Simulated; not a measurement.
Relaxation of CH9NSi2 (intended: SMILES [SiH3]CN[SiH3]; torsions set: Si1-C2-N3-Si4 = 120 deg, H5-Si1-C2-N3 = 120 deg, C2-N3-Si4-H11 = -120 deg). Method: PBE0/def2-TZVP, restricted as run.

Input:
```yaml
crystal:
  periodic: [false, false, false]
  atoms:
    - { symbol: Si, position_ang: [1.8691, 0.6536, -0.5496] }
    - { symbol: C, position_ang: [0.3545, -0.4439, -0.5936] }
    - { symbol: N, position_ang: [-0.1796, -0.6013, 0.7586] }
    - { symbol: Si, position_ang: [-1.866, 0.0188, 0.8146] }
    - { symbol: H, position_ang: [3.0275, -0.0923, -1.0629] }
    - { symbol: H, position_ang: [1.6378, 1.8397, -1.3873] }
    - { symbol: H, position_ang: [2.1297, 1.073, 0.8354] }
    - { symbol: H, position_ang: [0.643, -1.4289, -1.0236] }
    - { symbol: H, position_ang: [-0.3934, 0.0478, -1.2533] }
    - { symbol: H, position_ang: [-0.2372, -1.6245, 0.9688] }
    - { symbol: H, position_ang: [-1.9567, 1.115, 1.7908] }
    - { symbol: H, position_ang: [-2.2572, 0.5101, -0.5154] }
    - { symbol: H, position_ang: [-2.7716, -1.0671, 1.2175] }
basis:
  gaussian: { orbitals: def2-TZVP }
hamiltonian:
  xc: pbe0
magnetization:
  spin_polarized: false
relax:
  f_tol: 0.004
  max_steps: 150
  escape_saddle: false
```

Output:

```
[...]
reference -18420.57132039 eV, -676.9435101126 hartree; 25, 25 occupied and 165, 165 virtual orbitals, 1267 factors
relax step  30: F+E_penalty+E_count = -18420.57128179 eV  Δ(F+E_penalty+E_count) = -2.623e-3 eV  max|allowed force component| = 1.179e-1 eV/Å  Δτ_max = 0.0386 Å  (30 SCF iters, accepted)
these checks for a lower state are left out or cut short: starts, cluster_reference, orbital_swaps, neighbouring_geometries, increment
integrals: 0.11 GiB planned
1267 factors; their error is unknown
mean field: 0.97 GiB planned
mean field evaluation 224: about -18420.5736 eV, gradient 3.0e-1 eV
mean field -18420.57368113 eV, -676.9435968683 hartree, gradient 1.8e-5 eV, S^2 0.000000; 0 other end points of the search recorded, 0 dependent functions left out
the calculation of the forces begins
reference -18420.57371969 eV, -676.9435982853 hartree; 25, 25 occupied and 165, 165 virtual orbitals, 1267 factors
relax step  31: F+E_penalty+E_count = -18420.57368113 eV  Δ(F+E_penalty+E_count) = -2.399e-3 eV  max|allowed force component| = 2.433e-2 eV/Å  Δτ_max = 0.0407 Å  (31 SCF iters, accepted)
these checks for a lower state are left out or cut short: starts, cluster_reference, orbital_swaps, neighbouring_geometries, increment
integrals: 0.11 GiB planned
1267 factors; their error is unknown
mean field: 0.97 GiB planned
mean field -18420.57447932 eV, -676.9436262012 hartree, gradient 1.9e-5 eV, S^2 0.000000; 0 other end points of the search recorded, 0 dependent functions left out
the calculation of the forces begins
reference -18420.57451792 eV, -676.9436276196 hartree; 25, 25 occupied and 165, 165 virtual orbitals, 1267 factors
relax step  32: F+E_penalty+E_count = -18420.57447932 eV  Δ(F+E_penalty+E_count) = -7.982e-4 eV  max|allowed force component| = 3.449e-2 eV/Å  Δτ_max = 0.0535 Å  (30 SCF iters, accepted)
these checks for a lower state are left out or cut short: starts, cluster_reference, orbital_swaps, neighbouring_geometries, increment
integrals: 0.11 GiB planned
1267 factors; their error is unknown
mean field: 0.97 GiB planned
mean field -18420.57477378 eV, -676.9436370224 hartree, gradient 1.9e-5 eV, S^2 0.000000; 0 other end points of the search recorded, 0 dependent functions left out
the calculation of the forces begins
reference -18420.57481252 eV, -676.9436384461 hartree; 25, 25 occupied and 165, 165 virtual orbitals, 1267 factors
relax step  33: F+E_penalty+E_count = -18420.57477378 eV  Δ(F+E_penalty+E_count) = -2.945e-4 eV  max|allowed force component| = 3.529e-2 eV/Å  Δτ_max = 0.0673 Å  (30 SCF iters, accepted)
these checks for a lower state are left out or cut short: starts, cluster_reference, orbital_swaps, neighbouring_geometries, increment
integrals: 0.11 GiB planned
1267 factors; their error is unknown
mean field: 0.97 GiB planned
mean field -18420.57495743 eV, -676.9436437715 hartree, gradient 1.9e-5 eV, S^2 0.000000; 0 other end points of the search recorded, 0 dependent functions left out
the calculation of the forces begins
reference -18420.57499617 eV, -676.9436451952 hartree; 25, 25 occupied and 165, 165 virtual orbitals, 1267 factors
relax step  34: F+E_penalty+E_count = -18420.57495743 eV  Δ(F+E_penalty+E_count) = -1.837e-4 eV  max|allowed force component| = 2.006e-2 eV/Å  Δτ_max = 0.0047 Å  (31 SCF iters, accepted)
these checks for a lower state are left out or cut short: starts, cluster_reference, orbital_swaps, neighbouring_geometries, increment
integrals: 0.11 GiB planned
1267 factors; their error is unknown
mean field: 0.97 GiB planned
mean field evaluation 256: about -18420.5750 eV, gradient 1.9e-5 eV
mean field -18420.57503773 eV, -676.9436467224 hartree, gradient 1.9e-5 eV, S^2 0.000000; 0 other end points of the search recorded, 0 dependent functions left out
the calculation of the forces begins
reference -18420.57507648 eV, -676.9436481464 hartree; 25, 25 occupied and 165, 165 virtual orbitals, 1267 factors
relax step  35: F+E_penalty+E_count = -18420.57503773 eV  Δ(F+E_penalty+E_count) = -8.030e-5 eV  max|allowed force component| = 8.379e-3 eV/Å  Δτ_max = 0.0142 Å  (31 SCF iters, accepted)
these checks for a lower state are left out or cut short: starts, cluster_reference, orbital_swaps, neighbouring_geometries, increment
integrals: 0.11 GiB planned
1267 factors; their error is unknown
mean field: 0.97 GiB planned
mean field -18420.57501223 eV, -676.9436457854 hartree, gradient 1.9e-5 eV, S^2 0.000000; 0 other end points of the search recorded, 0 dependent functions left out
the calculation of the forces begins
reference -18420.57505099 eV, -676.9436472096 hartree; 25, 25 occupied and 165, 165 virtual orbitals, 1267 factors
relax step  36: F+E_penalty+E_count = -18420.57501223 eV  Δ(F+E_penalty+E_count) = +2.550e-5 eV  max|allowed force component| = 4.753e-2 eV/Å  Δτ_max = 0.0057 Å  (31 SCF iters, rejected (line search))
these checks for a lower state are left out or cut short: starts, cluster_reference, orbital_swaps, neighbouring_geometries, increment
integrals: 0.11 GiB planned
1267 factors; their error is unknown
mean field: 0.97 GiB planned
mean field -18420.57505594 eV, -676.9436473916 hartree, gradient 2.0e-5 eV, S^2 0.000000; 0 other end points of the search recorded, 0 dependent functions left out
the calculation of the forces begins
reference -18420.57509469 eV, -676.9436488158 hartree; 25, 25 occupied and 165, 165 virtual orbitals, 1267 factors
relax step  37: F+E_penalty+E_count = -18420.57505594 eV  Δ(F+E_penalty+E_count) = -1.821e-5 eV  max|allowed force component| = 3.434e-3 eV/Å  Δτ_max = 0.0027 Å  (22 SCF iters, accepted)
these checks for a lower state are left out or cut short: starts, cluster_reference, orbital_swaps, neighbouring_geometries, increment
integrals: 0.11 GiB planned
1267 factors; their error is unknown
mean field: 0.97 GiB planned
mean field -18420.57506055 eV, -676.9436475610 hartree, gradient 1.9e-5 eV, S^2 0.000000; 0 other end points of the search recorded, 0 dependent functions left out
the calculation of the forces begins
reference -18420.57509932 eV, -676.9436489858 hartree; 25, 25 occupied and 165, 165 virtual orbitals, 1267 factors
relax step  38: F+E_penalty+E_count = -18420.57506055 eV  Δ(F+E_penalty+E_count) = -4.610e-6 eV  max|allowed force component| = 4.361e-3 eV/Å  Δτ_max = 0.0056 Å  (31 SCF iters, accepted)
these checks for a lower state are left out or cut short: starts, cluster_reference, orbital_swaps, neighbouring_geometries, increment
integrals: 0.11 GiB planned
1267 factors; their error is unknown
mean field: 0.97 GiB planned
mean field -18420.57506240 eV, -676.9436476292 hartree, gradient 5.5e-5 eV, S^2 0.000000; 0 other end points of the search recorded, 0 dependent functions left out
the calculation of the forces begins
reference -18420.57510118 eV, -676.9436490540 hartree; 25, 25 occupied and 165, 165 virtual orbitals, 1267 factors
relax step  39: F+E_penalty+E_count = -18420.57506240 eV  Δ(F+E_penalty+E_count) = -1.855e-6 eV  max|allowed force component| = 2.166e-3 eV/Å  Δτ_max = 0.0006 Å  (18 SCF iters, accepted)
integrals: 0.11 GiB planned
1267 factors; their error is unknown
mean field: 0.97 GiB planned
mean field evaluation 288: about -18420.5106 eV, gradient 1.2e-1 eV
mean field -18420.57506240 eV, -676.9436476292 hartree, gradient 5.5e-5 eV, S^2 0.000000; 1 other end points of the search recorded, 0 dependent functions left out
the calculation of the forces begins
reference -18420.57510118 eV, -676.9436490540 hartree; 25, 25 occupied and 165, 165 virtual orbitals, 1267 factors
Total energy: -18420.57510118 eV, -676.9436490540 hartree
Atom 0 at     2.115682     0.407815    -0.333058 Å, force     0.000059     0.000045    -0.000217 eV/Å
Atom 1 at     0.341775    -0.134817    -0.680190 Å, force    -0.000257     0.000514    -0.000437 eV/Å
Atom 2 at    -0.421420    -0.262196     0.551168 Å, force     0.002166    -0.000244     0.000830 eV/Å
Atom 3 at    -2.136216    -0.140350     0.603292 Å, force    -0.000970    -0.000110    -0.000289 eV/Å
Atom 4 at     2.928552     0.371794    -1.579429 Å, force    -0.000066    -0.000324    -0.000112 eV/Å
Atom 5 at     2.141102     1.780156     0.235371 Å, force    -0.000018    -0.000202     0.000182 eV/Å
Atom 6 at     2.716891    -0.527820     0.658693 Å, force    -0.000162     0.000367     0.000116 eV/Å
Atom 7 at     0.343867    -1.051602    -1.289455 Å, force    -0.000068     0.000072    -0.000254 eV/Å
Atom 8 at    -0.119631     0.638207    -1.306248 Å, force    -0.000015    -0.000125    -0.000269 eV/Å
Atom 9 at     0.032466    -0.820469     1.257149 Å, force    -0.001091    -0.000009     0.000287 eV/Å
Atom 10 at    -2.537663     1.167085     0.017897 Å, force    -0.000041    -0.000410     0.000170 eV/Å
Atom 11 at    -2.861558    -1.198494    -0.164221 Å, force     0.000385     0.000440    -0.000015 eV/Å
Atom 12 at    -2.543947    -0.229308     2.029032 Å, force     0.000078    -0.000015     0.000007 eV/Å
Dipole moment:     0.073318    -0.129787    -0.042698 e Å
```

Vibrations at the relaxed geometry, end of the output:

```
Atom 5 at     2.141102     1.780156     0.235371 Å, force    -0.000043    -0.000237     0.000205 eV/Å
Atom 6 at     2.716891    -0.527821     0.658693 Å, force    -0.000211     0.000362     0.000100 eV/Å
Atom 7 at     0.343867    -1.051602    -1.289455 Å, force    -0.000020     0.000043    -0.000189 eV/Å
Atom 8 at    -0.119631     0.638207    -1.306248 Å, force    -0.000040    -0.000136    -0.000323 eV/Å
Atom 9 at     0.032466    -0.820469     1.257149 Å, force    -0.001054    -0.000012     0.000264 eV/Å
Atom 10 at    -2.537663     1.167085     0.017897 Å, force    -0.000086    -0.000363     0.000212 eV/Å
Atom 11 at    -2.861558    -1.198494    -0.164221 Å, force     0.000398     0.000449    -0.000026 eV/Å
Atom 12 at    -2.543947    -0.229308     2.029033 Å, force     0.000091    -0.000011     0.000017 eV/Å
Dipole moment:     0.073317    -0.129785    -0.042702 e Å
Vibrations: 54.95 122.25 135.32 194.48 225.19 395.03 505.97 567.19 688.32 700.19 745.64 823.37 882.66 915.01 922.21 939.41 947.54 959.21 985.42 1139.50 1194.39 1269.24 1408.82 1468.04 2172.90 2209.48 2217.12 2220.59 2233.45 2235.44 2981.95 3058.29 3618.17 cm⁻¹, zero-point energy 2.550152 eV
```

Outcome: the intended bonds are there; minimum. Bonds are judged by distance (1.2 times the sum of covalent radii, 1.32 for bridging hydrogen, 1.5 where pieces are held stiffly; atoms across a flat four-ring of two O, N, S or halogen bridges, and doubly bridged s-block atoms, are not joined).
